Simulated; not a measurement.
Species: Cf LI. Configuration: [Kr] 4d10 4f2. Calculated with a radial shooting solver on a logarithmic mesh with Libxc functionals: non-relativistic Kohn-Sham, TPSS, spin-polarised, spherical densities, point nucleus; open shells are filled with parallel spins first (spin-orbit coupling, left out, can overturn this in heavy ions); meta-GGA in the generalised Kohn-Sham scheme; relativity is left out, which matters for an element this heavy.

Normalised radial functions P(r) = r R(r), r in bohr:

```
   r/bohr * 4s down, o 4d up, + 4d down (the largest magnitude, 2.13, reaches the edge; | marks zero, & curves that meet)
 0.001703                             &  *
 0.002165                             &   *
 0.002753                             &    *
   0.0035                             &     *
 0.004449                             &     *
 0.005656                             &      *
  0.00719                             &      *
  0.00914                             &      *
  0.01162                             &     *
  0.01477                             |&  *
  0.01878                             |*&
  0.02368                         *   |  &
   0.0301                     *       |    &
  0.03827                  *          |      &
  0.04865                  *          |          &
  0.06185                       *     |              &
  0.07862                             |  *             &
  0.09995                             |            * +o
   0.1271                             |        &       *
   0.1615                         &   |        *
   0.2053            &       *        |
    0.261   & *                       |
   0.3318  * &                        |
   0.4218           *&                |
   0.5363                     *&      |
   0.6817                           & |
   0.8667                             &
```

4s down: eigenvalue -3393.1 eV, 3 radial nodes at r = 0.0196, 0.0728, 0.184 bohr, <r> = 0.314 bohr, 90 % of the charge inside 0.443 bohr. 4d up: eigenvalue -3004.3 eV, 1 radial node at r = 0.152 bohr, <r> = 0.298 bohr, 90 % of the charge inside 0.433 bohr. 4d down: eigenvalue -2999.2 eV, 1 radial node at r = 0.152 bohr, <r> = 0.298 bohr, 90 % of the charge inside 0.433 bohr.

Cost: the run behind this took 0.13 s of wall time on one thread (processor not recorded).
